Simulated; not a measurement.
`CC(F)=C=N` + `CO[Si](F)(F)S` → `CO[Si](F)(F)SC` + `N=C=CF`  (substitution at a C–C bond)

Gas-phase electronic energies from the program, PBE0-D4/def2-TZVP geometries. CCSD(T)/CBS adds triple-zeta CCSD(T) − MP2 to the extrapolated MP2 energy (def2 sets, frozen cores). DFT in def2-TZVPP. B3LYP here is the variant with VWN-RPA as its local correlation; programs differ in this. One conformer a species, not always the lowest.

**Question.** Is it downhill or uphill in electronic energy at CCSD(T)/CBS, and by how much? (An estimate is asked.)

**Answer.** The calculation gave: Uphill: ΔE = +32.1 kJ/mol.

**Question.** What do these levels give: r2SCAN-D4, B2PLYP, B3LYP, CCSD(T)/def2-TZVPP, HF/def2-QZVPP, SCS-MP2/def2-QZVPP? (Estimate.)

**Answer.** The program gave: r2SCAN-D4 33.1, B2PLYP 33.7, B3LYP 34.0, CCSD(T)/def2-TZVPP 34.6, HF/def2-QZVPP 35.0, SCS-MP2/def2-QZVPP 32.1 kJ/mol.

Largest T1 diagnostic among the species: 0.014.

The D4 term adds −4.4 kJ/mol with B3LYP and −2.4 kJ/mol with PBE0; it sums over pairs of atoms, weighted by their polarisabilities, and B3LYP, whose exchange is more repulsive, gets the larger term.

Wall times of runs on species here: PBE0-D4/def2-TZVP vibrational analysis (3 runs), 27 s to 4.9 min each. They ran on 2 to 4 threads of various Arm Neoverse and Intel Xeon processors. Shared hosts; development build.
